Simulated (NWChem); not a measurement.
# InH4OF; SMILES of its parts O.[F][InH2]

```xyz
7

In     0.0463     0.4953    -0.0046
H      0.2295     1.0969    -1.6087
H      0.3185     0.9900     1.6306
F     -1.3716    -1.0204     0.0017
O      1.0205    -1.6698    -0.0708
H      0.0189    -1.8547    -0.0497
H      1.3435    -1.9613     0.8035
```
Atoms are numbered in this order, from 1.

Program: NWChem. Structure relaxed at the PBE-D3(BJ)/def2-SVP level. def2 effective core potentials on In; no spin-orbit coupling. Vertical excitations in the gas phase; the lowest state need not have the same character in each row.

Task: Among these, which level gives the highest value of “lowest excitation, singlet (eV)”?
(A) PBE/def2-SVP, TDA
(B) B3LYP/def2-SVP, TDA
(C) LRC-wPBEh/def2-SVP, TDA
(D) BHandHLYP/def2-SVP, TDA

Result: D, BHandHLYP/def2-SVP, TDA. Values: PBE/def2-SVP, TDA 5.55; B3LYP/def2-SVP, TDA 6.13; LRC-wPBEh/def2-SVP, TDA 6.44; BHandHLYP/def2-SVP, TDA 6.73
